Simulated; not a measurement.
C₃₅H₃₆, a nanocrystal cut from cubic diamond. Total charge 0; singlet. Geometry PBE-D4/def2-SVP, basis def2-SVP.

Cartesian coordinates in Å:
```
C -0.272 2.383 -0.781
C 1.982 1.303 -0.860
C 1.524 3.119 0.832
C -0.459 1.814 1.692
C 1.795 0.734 1.613
C 0.192 0.578 -2.448
C -2.090 1.655 -2.374
C -2.280 1.076 0.076
C -1.817 -0.729 -1.592
C 2.460 -0.526 -2.532
C 2.267 -1.103 -0.083
C 0.477 -1.829 -1.671
C 0.000 0.000 0.000
C -0.178 -0.551 2.456
C -2.000 -1.289 0.839
C 0.294 -2.388 0.759
C -2.460 0.526 2.532
C 2.090 -1.655 2.374
C -1.524 -3.119 -0.832
C 1.237 2.625 -0.591
C -0.583 1.887 -2.207
C 1.709 0.788 -2.286
C -0.765 1.339 0.250
C 1.534 0.237 0.170
C 1.054 2.065 1.843
C -0.954 0.759 2.699
C 1.339 -0.340 2.619
C -0.291 -0.503 -1.450
C -2.559 0.601 -1.363
C -2.746 0.032 1.109
C -2.274 -1.804 -0.587
C 1.990 -1.579 -1.522
C 1.804 -2.148 0.950
C -0.017 -2.886 -0.665
C -0.478 -1.073 1.029
H -0.821 3.336 -0.598
H 3.077 1.468 -0.734
H 1.000 4.082 1.015
H 2.611 3.311 0.959
H -1.007 2.770 1.865
H 2.891 0.901 1.729
H -0.019 0.214 -3.481
H -2.643 2.606 -2.218
H -2.311 1.316 -3.409
H -2.821 2.035 0.255
H -2.019 -1.088 -2.628
H 3.555 -0.364 -2.434
H 2.276 -0.883 -3.569
H 3.361 -0.928 0.040
H 0.266 -2.183 -2.707
H -0.522 -1.320 3.185
H -2.336 -2.055 1.576
H -0.052 -3.150 1.496
H -3.016 1.468 2.729
H -2.815 -0.222 3.274
H 3.182 -1.502 2.513
H 1.772 -2.420 3.114
H -1.740 -3.497 -1.855
H -1.871 -3.896 -0.118
H 1.576 3.385 -1.330
H -0.235 2.651 -2.937
H 2.045 1.558 -3.016
H 1.258 2.416 2.879
H -0.738 1.117 3.730
H 1.542 0.025 3.651
H -3.652 0.427 -1.479
H -3.838 -0.139 0.980
H -3.369 -1.965 -0.706
H 2.531 -2.537 -1.694
H 2.345 -3.102 0.764
H 0.535 -3.836 -0.842
```

```json
{"run": "A", "HOMO (eV)": "-5.53", "LUMO (eV)": "0.14"}
{"run": "B", "HOMO (eV)": "-5.73", "LUMO (eV)": "0.57"}
{"run": "C", "HOMO (eV)": "-6.55", "LUMO (eV)": "0.71"}
{"run": "D", "HOMO (eV)": "-5.63", "LUMO (eV)": "-0.10"}
{"run": "E", "HOMO (eV)": "-6.69", "LUMO (eV)": "1.00"}
```

B3LYP takes the VWN-RPA correlation. Single mean-field runs in def2-SVP are fitted with def2-universal-jkfit.

Question: The runs used B3LYP, LDA (SPW92), PBE, PBE0, r2SCAN. Estimate which is which.

Answer: A PBE (0 % exact exchange); B r2SCAN (0 % exact exchange); C B3LYP (20 % exact exchange); D LDA (SPW92) (0 % exact exchange); E PBE0 (25 % exact exchange). Exact exchange lowers occupied and raises empty levels; among semilocal functionals meta-GGAs tend to open the gap a little, and such runs are hard to tell apart. The gap grows from 5.53 eV (LDA (SPW92)) to 7.68 eV (PBE0).

Cost: 5 timed runs behind this (inputs of 71 atoms) needed 17 to 24 s of wall time each (median 17 s), on one NVIDIA H100 GPU, with 2 threads of AMD EPYC 7R13. For example: PBE-D4/def2-SVP single point, 17 s. Launch command: `dft run in.yaml --threads 2 --pin off --events-out ev --progress --plain --max-ram 32768MiB --backend cuda --devices 0, --max-vram 18GiB`. The hosts and some GPUs were shared with other jobs. The program was a development build.
